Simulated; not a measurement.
Reactions of CH8GeSSi (`[SiH3][CH2][GeH2][SH]`).

Program: an electronic-structure code. Geometries: PBE0-D4/def2-TZVP. ΔE: electronic, gas phase. CCSD(T)/CBS adds triple-zeta CCSD(T) − MP2 to the extrapolated MP2 energy (def2 sets, frozen cores). This one scheme is used for every species. For Ge outer-core shells are correlated without core-valence functions, which leaves a few kJ/mol of doubt a bond. Scalar relativity is left out up to krypton. One conformer a species, not always the lowest.

(1) Order these by ΔE at CCSD(T)/CBS, lowest first. (Best estimate.)
A. `[SiH3][CH2][GeH2][SH]` + `BCOC` → `BC([SiH3])OC` + `[CH3][GeH2][SH]`
B. `[SiH3][CH2][GeH2][SH]` + `CCCO` → `CCCO[SiH3]` + `[CH3][GeH2][SH]`
C. `[SiH3][CH2][GeH2][SH]` + H₂ → `C[SiH3]` + `[SH][GeH3]`
D. `[SiH3][CH2][GeH2][SH]` + `SC1=NC1` → `[SH][GeH2][C]1=NC1` + `[SiH3]CS`
E. `[SiH3][CH2][GeH2][SH]` + `[CH3][AlH][OH]` → `[CH3][AlH][O][SiH3]` + `[CH3][GeH2][SH]`
F. `[SiH3][CH2][GeH2][SH]` + `C#CO` → `C#COC[SiH3]` + `[SH][GeH3]`
G. `[SiH3][CH2][GeH2][SH]` + `OC(F)F` → `FC(F)O[SiH3]` + `[CH3][GeH2][SH]`
H. `[SiH3][CH2][GeH2][SH]` + `C=CCS` → `C=CCS[SiH3]` + `[CH3][GeH2][SH]`

Largest T1 diagnostic: 0.013, for `BC([SiH3])OC`.

Answers

(1) E (-1.07 eV), B (-0.87 eV), G (-0.79 eV), H (-0.60 eV), C (-0.20 eV), A (+0.09 eV), D (+0.29 eV), F (+1.08 eV).

Wall-clock times of runs on species here (2 to 15 atoms): PBE0-D4/def2-TZVP relaxation (20 runs), 0.15 s to 3.6 min each; PBE0-D4/def2-TZVP vibrational analysis (16 runs), 0.15 s to 3.6 min each. They ran on 2 to 4 threads of various AMD EPYC, Arm Neoverse and Intel Xeon processors (where recorded). Some hosts were shared, and the program was a development build.
